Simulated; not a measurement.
Reactions of `[SiH3]S[SiH2]Cl`.

Computed with an electronic-structure code on PBE0-D4/def2-TZVP structures; ΔE is electronic, products minus reactants. CCSD(T)/CBS adds triple-zeta CCSD(T) − MP2 to the extrapolated MP2 energy (def2 sets, frozen cores). This one scheme is used for every species. DFT in def2-TZVPP. Elements past krypton have def2 core potentials. For As, Ge, Se, Sn outer-core shells are correlated without core-valence functions, which leaves a few kJ/mol of doubt a bond. Scalar relativity is left out up to krypton. One conformer a species, not always the lowest.

```tsv
reaction	HF/CBS(def2) (kcal/mol)	PBE-D4 (kcal/mol)	CCSD(T)/CBS(def2) (kcal/mol)
`[SiH3]S[SiH2]Cl` + `[OH][Sn][O][SiH3]` → `[SiH3][O][Sn][O][SiH3]` + `S[SiH2]Cl`	-16.1	-6.1	-9.8
`[SiH3]S[SiH2]Cl` + `CC(C)C#N` → `N#C[SiH2]Cl` + `CC(C)S[SiH3]`	20.0	19.5	18.1
`[SiH3]S[SiH2]Cl` + `C[O][Ge]([F])([Cl])[SeH]` → `Cl[SiH2]S[SiH2]Cl` + `C[O][GeH]([F])[SeH]`	-3.6	-5.2	-5.4
`[SiH3]S[SiH2]Cl` + `BN=CC` → `C/C=N\[SiH2]Cl` + `BS[SiH3]`	7.9	14.9	11.4
`[SiH3]S[SiH2]Cl` + `BNCOC` → `BN[SiH2]Cl` + `COCS[SiH3]`	1.8	3.3	1.8
`[SiH3]S[SiH2]Cl` + `O[Si@H](Cl)[Si@@H](O)F` → `F[SiH2]S[SiH3]` + `O[Si@@H](Cl)[Si@@H](O)Cl`	-0.7	0.6	0.4
`[SiH3]S[SiH2]Cl` + `CC(F)S[SiH3]` → `[SiH3]S[SiH2]S[SiH3]` + `CC(F)Cl`	8.9	4.8	6.2
`[SiH3]S[SiH2]Cl` + `N[AsH2]` → `[SiH3]N[AsH2]` + `S[SiH2]Cl`	-1.2	4.0	1.9
`[SiH3]S[SiH2]Cl` + `C#[C][AlH2]` → `[AlH2][SiH2]Cl` + `C#CS[SiH3]`	43.0	35.0	42.0
`[SiH3]S[SiH2]Cl` + `BNC` → `BN(C)[SiH2]Cl` + `[SiH3]S`	2.5	7.5	4.7
```

Largest T1 diagnostic: 0.016, for `[OH][Sn][O][SiH3]`.

Wall times of runs on species here (6 to 15 atoms): PBE-D4/def2-TZVPP single point (30 runs), 0.9 to 5 s each on 2 to 4 threads, plus one NVIDIA H100 GPU for 5 of the runs; PBE0-D4/def2-TZVP vibrational analysis (19 runs), 28 s to 8.5 min each on 2 to 4 threads, plus one NVIDIA H100 GPU for one of the runs. They ran on various AMD EPYC, Arm Neoverse and Intel Xeon processors (where recorded). Some hosts and some GPUs were shared with other jobs. The program was a development build.
